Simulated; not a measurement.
A set of 12 reactions (hydrolysis), with CCSD(T)/CBS values in kJ/mol:

| reaction | ΔE |
| --- | --- |
| `[NH2][GaH][CH]=O` + H₂O → `[NH2][GaH][OH]` + `C=O` | -78.1 |
| `C=CC(C)=S` + H₂O → `C=CC(O)=S` + CH₄ | -21.4 |
| `N#[C][AlH][OH]` + H₂O → `[OH][AlH][OH]` + `C#N` | -66.3 |
| `C[Si](N)(N)[SiH3]` + H₂O → `N[Si](N)(O)[SiH3]` + CH₄ | -116.6 |
| `CCB(N)O` + H₂O → `CCB(O)O` + NH₃ | -31.2 |
| `F[SiH2][SiH](F)S` + H₂O → `O[SiH](F)[SiH2]F` + H₂S | -35.3 |
| `O=CCS` + H₂O → `O=CCO` + H₂S | 29.9 |
| `N[SiH]([SiH3])[SeH]` + H₂O → `O[SiH]([SiH3])[SeH]` + NH₃ | -42.5 |
| `[OH][Y]([OH])[Cl]` + H₂O → `[OH][Y]([OH])[OH]` + HCl | 68.7 |
| `C[O][In]([F])[SH]` + H₂O → `C[O][In]([OH])[SH]` + H–F | 29.7 |
| `[OH][Mo](=[S])(=[S])[Cl]` + H₂O → `[OH][Mo]([OH])(=[S])=[S]` + HCl | 44.0 |
| `C[Si](N)(N)[SiH3]` + H₂O → `C[Si](N)(O)[SiH3]` + NH₃ | -45.2 |

Computed with an electronic-structure code on PBE0-D4/def2-TZVP structures; ΔE is electronic, products minus reactants. CCSD(T)/CBS adds triple-zeta CCSD(T) − MP2 to the extrapolated MP2 energy (def2 sets, frozen cores). This one scheme is used for every species. Functionals use def2-TZVPP. B3LYP here is the variant with VWN-RPA as its local correlation; programs differ in this. Elements past krypton have def2 core potentials. For Ga, In, Mo, Se, Y outer-core shells are correlated without core-valence functions, which leaves a few kJ/mol of doubt a bond. Scalar relativity is left out up to krypton. Each species was taken in one conformer, which may not be the lowest.

**Question.** Give the mean, mean absolute and largest difference (level minus CCSD(T)/CBS, kJ/mol) for: PBE-D4, PBE0-D4, B3LYP-D4, ωB97X-V, ωB97M-V, PBE, r2SCAN, B3LYP, HF/def2-TZVPP, MP2/def2-TZVPP, CCSD/def2-TZVPP, CCSD(T)/def2-TZVPP, SCS-MP2/def2-QZVPP, CCSD/CBS(def2). (Best estimate.)

**Answer.** The calculation gave: 
```json
{"level": "PBE-D4", "mean": "-0.8", "mean absolute": "6.2", "largest": "-20.5"}
{"level": "PBE0-D4", "mean": "-0.1", "mean absolute": "4.6", "largest": "-15.1"}
{"level": "B3LYP-D4", "mean": "-4.2", "mean absolute": "5.7", "largest": "-16.3"}
{"level": "ωB97X-V", "mean": "-5.2", "mean absolute": "6.4", "largest": "-16.7"}
{"level": "ωB97M-V", "mean": "-4.0", "mean absolute": "5.1", "largest": "-14.4"}
{"level": "PBE", "mean": "-2.7", "mean absolute": "6.7", "largest": "-23.4"}
{"level": "r2SCAN", "mean": "-5.4", "mean absolute": "6.8", "largest": "-24.3"}
{"level": "B3LYP", "mean": "-7.2", "mean absolute": "8.8", "largest": "-21.0"}
{"level": "HF/def2-TZVPP", "mean": "-9.2", "mean absolute": "14.0", "largest": "-22.3"}
{"level": "MP2/def2-TZVPP", "mean": "-0.6", "mean absolute": "4.2", "largest": "18.6"}
{"level": "CCSD/def2-TZVPP", "mean": "-4.3", "mean absolute": "4.3", "largest": "-8.9"}
{"level": "CCSD(T)/def2-TZVPP", "mean": "-3.4", "mean absolute": "3.4", "largest": "-6.2"}
{"level": "SCS-MP2/def2-QZVPP", "mean": "-1.3", "mean absolute": "3.6", "largest": "13.5"}
{"level": "CCSD/CBS(def2)", "mean": "-0.9", "mean absolute": "1.6", "largest": "-3.4"}
```

The largest T1 diagnostic in the set is 0.025, for `[OH][Mo]([OH])(=[S])=[S]` (customary mark 0.02).

CCSD(T)/CBS is a level of theory with its own doubt, and the functionals carry their triple-zeta basis error, so these figures describe this set and don't rank the functionals.

Wall times of runs on species here (2 to 15 atoms): PBE-D4/def2-TZVPP single point (31 runs), 0.2 to 4.8 s each on 2 to 4 threads, plus one NVIDIA H100 GPU for 3 of the runs; B3LYP-D4/def2-TZVPP single point (31 runs), 0.25 to 7.5 s each on 2 to 4 threads, plus one NVIDIA H100 GPU for 3 of the runs; B97M-V/def2-TZVPP single point (25 runs), 0.45 to 15 s each on 2 to 4 threads; wB97M-V/def2-TZVPP single point (31 runs), 0.55 to 17 s each on 2 to 4 threads, plus one NVIDIA H100 GPU for 3 of the runs; PBE0-D4/def2-TZVP relaxation (31 runs), 0.6 s to 2.2 min each on 2 to 4 threads, plus one NVIDIA H100 GPU for 4 of the runs; PBE0-D4/def2-TZVP vibrational analysis (25 runs), 0.8 s to 4.5 min each on 2 to 4 threads. They ran on various AMD EPYC, Arm Neoverse and Intel Xeon processors (where recorded). Some hosts and some GPUs were shared, so the times are rough. The program was a development build.
